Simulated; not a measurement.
`C[Se]B(C)F` + `C=N` → `C=NB(C)F` + `C[SeH]` at 298.15 K and 1 bar (ligand exchange at a B–Se bond).

Calculated with an electronic-structure code (gas phase, PBE0-D4/def2-TZVP geometries, no zero-point term in ΔE). CBS: MP2 limit from def2 TZ/QZ plus the TZ coupled-cluster correction, frozen cores. This one scheme is used for every species. For Se outer-core shells are correlated without core-valence functions, which leaves a few kJ/mol of doubt a bond. Scalar relativity is left out up to krypton. One conformer a species, not always the lowest.

```tsv
species	CCSD(T)/CBS energy (Eh)	H − E (kJ/mol)	S (J/(mol·K))
`C[Se]B(C)F`	-2605.10413	236.2	369.8
`C=N`	-94.52360	115.3	227.0
`C=NB(C)F`	-258.47400	214.4	328.4
`C[SeH]`	-2441.15625	129.5	267.5
```

H − E and S are ideal-gas, rigid-rotor, harmonic terms from PBE0-D4/def2-TZVP, for one conformer and one mirror image of each species. 1 Eh = 2625.50 kJ/mol, R = 8.31446 J/(mol·K).

**Question.** By hand: ΔE, ΔH, ΔS and ΔG.

**Answer.** ΔE = (-258.47400) + (-2441.15625) − (-2605.10413) − (-94.52360) = -0.00252 Eh = -6.6 kJ/mol. Δ(H − E) = 214.4 + 129.5 − 236.2 − 115.3 = -7.6, so ΔH = -14.2 kJ/mol. ΔS = 328.4 + 267.5 − 369.8 − 227.0 = -0.9 J/(mol·K). ΔG = -14.2 − 298.15 × (-0.9)/1000 = -13.9 kJ/mol.

**Question.** By hand: the equilibrium constant, and the temperature at which ΔG would vanish if ΔH and ΔS stayed fixed.

**Answer.** log₁₀ K = −ΔG/(RT ln 10) = 2.4. ΔG = 0 at ΔH/ΔS = 15778 K, far beyond where these terms or the molecules hold.

The number of gas molecules stays the same, so ΔS is small and ΔH decides. A doubt of 5 kJ/mol in ΔE shifts log₁₀ K by 0.9 here. Other conformers and mirror images would add mixing entropy, several J/(mol·K) or more a flexible species. Modes under 60 cm⁻¹, often nearly free rotors, make the harmonic entropy too high. These are equilibria of isolated gas molecules and say nothing of rates. Largest T1 diagnostic: 0.013 (customary marks: 0.02 for closed shells, 0.045 for open ones).

Wall times of runs on species here (5 to 11 atoms): PBE0-D4/def2-TZVP relaxation (4 runs), 8.5 to 67 s each; PBE0-D4/def2-TZVP vibrational analysis (4 runs), 11 s to 5.4 min each. They ran on 2 to 4 threads of AMD EPYC 7B13 (where recorded). Some hosts were shared, and the program was a development build.
